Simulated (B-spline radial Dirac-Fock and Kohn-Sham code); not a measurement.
The computed values come from a radial B-spline solver: Dirac-Fock (average of configuration) total-energy differences with a finite nucleus, the Breit interaction including its frequency dependence, and self-energy and vacuum-polarisation corrections. Free neutral atoms.

Question: Order these X-ray lines by photon energy, lowest first.
A. Lr Lβ4
B. Bk Lβ15
C. Ag Kα2
D. Th Lα2
E. Tc Kβ2''
F. Md Lγ6

Answer: D (12807.1 eV), B (18475.0 eV), E (21001.1 eV), C (21988.4 eV), A (22610.6 eV), F (27277.4 eV).
